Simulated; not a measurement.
A set of 12 reactions (redistribution), with CCSD(T)/CBS values in kJ/mol:

```json
{"reaction": "`CB(F)C=O` + `OBCF` → `O=CB(F)F` + `CCBO`", "ΔE": "-193.3"}
{"reaction": "`[NH2][Al]([OH])[F]` + `S=C[SiH2]S` → `[NH2][Al]([OH])[SH]` + `F[SiH2]C=S`", "ΔE": "0.0"}
{"reaction": "`C[SiH](Cl)Cl` + `C[SiH2][SiH](F)Cl` → `C[SiH2][SiH](C)Cl` + `F[SiH](Cl)Cl`", "ΔE": "-0.6"}
{"reaction": "`F[SiH2][SiH2]S` + `C[SiH2]S[SiH2]Cl` → `C[SiH2][SiH2][SiH2]F` + `SS[SiH2]Cl`", "ΔE": "153.9"}
{"reaction": "`CB(Cl)Br` + `B[Si](O)([SiH3])Cl` → `BB(C)Cl` + `O[Si]([SiH3])(Cl)Br`", "ΔE": "-45.5"}
{"reaction": "`C[NH][Al]([CH3])[F]` + `[CH3][Al]([Cl])[BH]O` → `[CH3][Al]([F])[BH]O` + `C[NH][Al]([CH3])[Cl]`", "ΔE": "0.3"}
{"reaction": "`C[S][SbH2]` + `C=N[SiH2][SiH2]O` → `C=N[SiH2][SbH2]` + `CS[SiH2]O`", "ΔE": "-75.2"}
{"reaction": "`[SiH3][SiH2]C[TeH]` + `C[Te]C` → `C[Te][SiH2][SiH3]` + `CC[TeH]`", "ΔE": "-48.7"}
{"reaction": "`BSC(=C)Cl` + `CC/C=C/[SiH3]` → `B/C=C/CC` + `C=C(Cl)S[SiH3]`", "ΔE": "15.0"}
{"reaction": "`C[O][Ga]([CH3])[F]` + `[ZnH2]` → `[CH3][GaH][F]` + `C[O][ZnH]`", "ΔE": "13.4"}
{"reaction": "`[SiH3][O][Cd][Cl]` + `C[O][Zn][O][SiH3]` → `[SiH3][O][Zn][O][SiH3]` + `C[O][Cd][Cl]`", "ΔE": "-2.1"}
{"reaction": "`C[SiH2][SiH](C)F` + `N[Si](O)(F)F` → `C[SiH](F)[SiH2]N` + `C[Si](O)(F)F`", "ΔE": "18.9"}
```

Gas-phase electronic energies from the program, PBE0-D4/def2-TZVP geometries. CCSD(T)/CBS adds triple-zeta CCSD(T) − MP2 to the extrapolated MP2 energy (def2 sets, frozen cores). Double bonds are as drawn, so ΔE can hold a change between cis and trans. DFT in def2-TZVPP. B3LYP here is the variant with VWN-RPA as its local correlation; programs differ in this. def2 core potentials past Kr. For Br, Cd, Ga, Sb, Te outer-core shells are correlated without core-valence functions, which leaves a few kJ/mol of doubt a bond. Scalar relativity is left out up to krypton. One conformer a species, not always the lowest. Close contacts that the SMILES don't draw, and that count in the energies: Cl···B 2.33 Å in `B[Si](O)([SiH3])Cl`.

(1) Give the mean, mean absolute and largest difference (level minus CCSD(T)/CBS, kJ/mol) for: PBE-D4, B3LYP-D4, ωB97X-V, ωB97M-V, B2PLYP, PBE, r2SCAN, PBE0, HF/def2-TZVPP, MP2/def2-TZVPP, HF/def2-QZVPP, MP2/def2-QZVPP, MP2/CBS(def2), CCSD/CBS(def2). (Estimate.)

The largest T1 diagnostic in the set is 0.017, for `C[O][ZnH]` (customary mark 0.02).

CCSD(T)/CBS is a level of theory with its own doubt, and the functionals carry their triple-zeta basis error, so these figures describe this set and don't rank the functionals.

Answers

(1) The program gave:
```
         level  mean  mean absolute  largest
        PBE-D4   1.6            6.6    -21.2
      B3LYP-D4   0.0            3.6    -11.5
       ωB97X-V   0.3            2.8     10.3
       ωB97M-V   0.6            2.0      6.9
        B2PLYP   0.0            1.4     -3.6
           PBE   1.5            7.2    -20.9
        r2SCAN   0.6            2.6      8.8
          PBE0   0.5            3.8    -10.3
 HF/def2-TZVPP  -3.5            8.5    -38.5
MP2/def2-TZVPP   0.6            3.9     12.3
 HF/def2-QZVPP  -3.8            8.2    -39.7
MP2/def2-QZVPP  -0.1            3.2     12.6
 MP2/CBS(def2)  -0.5            3.2     12.6
CCSD/CBS(def2)  -0.8            1.4     -8.1
```

Wall times of runs on species here (3 to 15 atoms): PBE-D4/def2-TZVPP single point (48 runs), 0.85 to 11 s each on 2 to 4 threads, plus one NVIDIA H100 GPU for 4 of the runs; B3LYP-D4/def2-TZVPP single point (48 runs), 1.1 to 15 s each on 2 to 4 threads, plus one NVIDIA H100 GPU for 4 of the runs; B97M-V/def2-TZVPP single point (36 runs), 1.8 to 20 s each on 2 to 4 threads, plus one NVIDIA H100 GPU for 2 of the runs; CCSD(T)/def2-QZVPP single point, 14 s on one NVIDIA H100 GPU, with 2 threads; PBE0-D4/def2-TZVP relaxation (48 runs), 3.4 s to 3.3 min each on 2 to 4 threads, plus one NVIDIA H100 GPU for 5 of the runs; PBE0-D4/def2-TZVP vibrational analysis (36 runs), 9 s to 4.7 min each on 2 to 4 threads, plus one NVIDIA H100 GPU for 3 of the runs. They ran on various AMD EPYC, Arm Neoverse and Intel Xeon processors (where recorded). Some hosts and some GPUs were shared with other jobs. The program was a development build.
